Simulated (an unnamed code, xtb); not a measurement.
## C3H6OZn: which of two structures lies lower

Structure X: `C/C=C\[O][ZnH]`, a singlet. Structure Y: a singlet given by its coordinates. Both are isolated molecules in the gas phase, relaxed with PBE-D3(BJ)/def2-SVP; the shapes shown needn't be the lowest conformers.

X (Å):

```yaml
atoms:
  - { symbol: C, position_ang: [0.1503, -0.8746, -1.7144] }
  - { symbol: C, position_ang: [-0.1545, -2.0552, -0.8417] }
  - { symbol: C, position_ang: [-1.0526, -1.9644, 0.1750] }
  - { symbol: O, position_ang: [-1.7443, -0.8701, 0.5117] }
  - { symbol: Zn, position_ang: [-1.5914, 0.7260, -0.3675] }
  - { symbol: H, position_ang: [0.8998, -1.0990, -2.4978] }
  - { symbol: H, position_ang: [0.5696, -0.0035, -1.1421] }
  - { symbol: H, position_ang: [-0.7512, -0.4933, -2.2660] }
  - { symbol: H, position_ang: [0.3530, -3.0132, -1.0214] }
  - { symbol: H, position_ang: [-1.2724, -2.8418, 0.8157] }
  - { symbol: H, position_ang: [-1.6871, 2.1550, -0.8812] }
```

Y (Å):

```yaml
atoms:
  - { symbol: C, position_ang: [-0.0593, 0.8984, 0.1718] }
  - { symbol: C, position_ang: [-0.0260, -0.6046, 0.3283] }
  - { symbol: C, position_ang: [-1.1825, -1.4397, -0.0964] }
  - { symbol: O, position_ang: [0.9514, -1.1735, 0.8494] }
  - { symbol: Zn, position_ang: [-0.8872, -2.7901, 1.3398] }
  - { symbol: H, position_ang: [-0.1808, 1.1705, -0.8972] }
  - { symbol: H, position_ang: [0.8630, 1.3515, 0.5788] }
  - { symbol: H, position_ang: [-0.9446, 1.3102, 0.7005] }
  - { symbol: H, position_ang: [-0.8959, -2.0041, -1.0120] }
  - { symbol: H, position_ang: [-2.1314, -0.9052, -0.2896] }
  - { symbol: H, position_ang: [-0.7359, -3.8623, 2.4428] }
```

Close contacts (Å): C1–C2 1.51, C2–C3 1.49, C2–O4 1.25, C2–Zn5 2.56, C3–Zn5 1.99, C1–H6 1.11, C1–H7 1.11, C1–H8 1.11, C3–H9 1.11, C3–H10 1.11, Zn5–H11 1.55.

Problem. Estimate E(Y) − E(X) at the level CCSD(T)/def2-SVP + ΔMP2/def2-TZVPP.

Solution. Too close to call at this level: CCSD(T)/def2-SVP + ΔMP2/def2-TZVPP gives E(Y) − E(X) = −0.50 kcal/mol.

The same difference at several levels:

```
                             level             geometry  E(Y) − E(X) (kcal/mol)  departure from the last row (kcal/mol)  job, with rough time for the two
               PBE-D3(BJ)/def2-SVP  PBE-D3(BJ)/def2-SVP                     −0.77                                   −0.26                optimisation, 51 s
                       HF/def2-SVP  PBE-D3(BJ)/def2-SVP                     −1.66                                   −1.16           part of the CCSD(T) run
                      MP2/def2-SVP  PBE-D3(BJ)/def2-SVP                     −1.00                                   −0.50           part of the CCSD(T) run
                  CCSD(T)/def2-SVP  PBE-D3(BJ)/def2-SVP                     −0.36                                   +0.14                      single point
CCSD(T)/def2-SVP + ΔMP2/def2-TZVPP  PBE-D3(BJ)/def2-SVP                     −0.50                                                        single point, 79 s
```

The largest departure from CCSD(T)/def2-SVP + ΔMP2/def2-TZVPP is that of HF/def2-SVP, 1.16 kcal/mol. Levels run at GFN2-xTB geometries aren't shown. The last row adds to CCSD(T) the change of the MP2 difference between the two basis sets, here −0.14 kcal/mol.

With harmonic frequencies from PBE-D3(BJ)/def2-SVP (ideal gas, rigid rotor, one conformer each, 298.15 K, 1 atm): on the last row, ΔE + ΔZPE = −1.12, ΔH = −0.89, ΔG = −1.74 kcal/mol.

The correlated steps freeze 9 core orbitals; the last core shell of Zn is correlated, in a basis made for valence electrons. Mirror images aren't counted in ΔG. Programs: unnamed code; the last row on 2 threads of Arm Neoverse V1 on a shared host.

Cost: 14 timed runs behind this (inputs of 11 atoms), on 2 threads of Arm Neoverse V1. The machines were shared, so the times are rough. The unnamed code was a development build.
